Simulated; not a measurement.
```xyz
5

F     0.537   -0.316    1.238
C     0.175    0.064    0.012
F     0.821   -0.694   -0.875
I    -1.951   -0.170   -0.231
H     0.418    1.116   -0.143
```

The species carries charge 0 and has multiplicity 1. I: def2 effective core potential.

(1) List the PBE0/def2-TZVPP orbital energies in eV. (An estimate is asked.)

## Answers

(1) Computed: Occupied: -675.28, -675.28, -284.15, -188.13, -134.11, -133.79, -133.79, -53.21, -53.10, -53.10, -52.83, -52.83, -36.27, -34.58, -21.27, -19.05, -16.58, -16.46, -15.06, -13.06, -12.43, -12.41, -9.65, -7.97, -7.97. Lowest empty: -1.41, 1.86, 2.10, 2.80, 3.59, 4.72, 4.76, 5.50.
